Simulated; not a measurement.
The lawrencium ion Lr79+, configuration [Ar] 3d6 (the NIST ground configuration). Calculated with a radial shooting solver on a logarithmic mesh with Libxc functionals: Dirac Kohn-Sham, exchange-only PBE, spin-unpolarised, spherical densities, finite nucleus; open shells fill j = l - 1/2 first; Fermi nuclear charge, rms radius 5.95 fm (estimated from 0.836 A^(1/3) + 0.57 fm).

Normalised radial functions P(r) = r R(r) (large component), r in bohr:

```
   r/bohr * 3d3/2 (the largest magnitude, 3.08, reaches the edge; | marks zero)
 0.001097 *
 0.001384 *
 0.001745 *
   0.0022 *
 0.002775 *
   0.0035 *
 0.004413 *
 0.005566 *
 0.007019 |*
 0.008852 |*
  0.01116 | *
  0.01408 |   *
  0.01775 |     *
  0.02239 |         *
  0.02824 |              *
  0.03561 |                     *
  0.04491 |                               *
  0.05664 |                                         *
  0.07142 |                                                  *
  0.09007 |                                                      *
   0.1136 |                                                   *
   0.1433 |                                         *
   0.1807 |                          *
   0.2278 |            *
   0.2873 |    *
   0.3624 |*
    0.457 *
   0.5763 *
   0.7268 *
```

3d3/2: eigenvalue -10968.0 eV, 0 radial nodes, <r> = 0.110 bohr, 90 % of the charge inside 0.170 bohr.

The calculation behind this needed 0.06 s of wall time on one thread (processor not recorded).
